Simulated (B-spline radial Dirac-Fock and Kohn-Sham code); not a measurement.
Level of theory: Dirac-Fock (average of configuration) total-energy differences with a finite nucleus, the Breit interaction including its frequency dependence, and self-energy and vacuum-polarisation corrections; a radial finite-basis atomic code. Free atoms and ions in their tabulated ground configurations, energies from the vacuum level.

Task: Order these levels by binding energy, lowest first.
A. Rf²⁺ 1s
B. Fr²⁺ 1s
C. Cm⁴⁺ 1s
D. Rg 1s
E. Cf⁺ 1s
F. Bi⁶⁺ 1s

Result: F (90609.8 eV), B (101148.3 eV), C (128282.0 eV), E (134946.7 eV), A (156825.2 eV), D (186172.5 eV).

Values without a named source are computed, but for edge energies of neutral atoms, which are taken from tables.
